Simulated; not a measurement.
**C7H8 (Quadricyclane): the vertical ionisation energy from total energies**

The species is C7H8 (15 atoms), meant as a singlet with charge 0. SMILES: `C1C2C3C2C2C1C32`. Geometry: relaxed at PBE0-D4/def2-TZVP.

Both states at this one shape; open shells run unrestricted unless said. 1 Eh = 27.2114 eV.

| level | program | singlet C7H8 (Eh) | doublet [C7H8]+ (Eh) | HOMO of the first (eV) |
| --- | --- | --- | --- | --- |
| HF/3-21G | unnamed code | -268.102922 | -267.809902 | -9.14 |
| wB97X/6-31G* (spherical functions) | unnamed code | -271.389810 | -271.083271 | -8.51 |

Task: Work out the vertical ionisation energy at each level.

Result: 
1. HF/3-21G: -267.809902 − (-268.102922) = 0.293020 Eh = 7.97 eV; −ε(HOMO) = 9.14 eV.
2. wB97X/6-31G* (spherical functions): -271.083271 − (-271.389810) = 0.306539 Eh = 8.34 eV; −ε(HOMO) = 8.51 eV.

No measured value is set beside it here; the levels span 7.97 to 8.34 eV. In Hartree–Fock, −ε(HOMO) (Koopmans) exceeds the difference of totals by the orbital relaxation of the ion. Hartree–Fock favours the state with fewer electron pairs, since it lacks pair correlation.

Time and hardware: 4 timed runs behind this (inputs of 15 atoms) needed 2.3 s to 2.1 min of wall time each, on one thread of Arm Neoverse V2. Launch command of the longest: `dft run in.yaml --threads 1 --pin off --max-ram 3480MiB --events-out events.jsonl --progress --plain --runs-dir runs`. The hosts were shared, and the program was a development build.
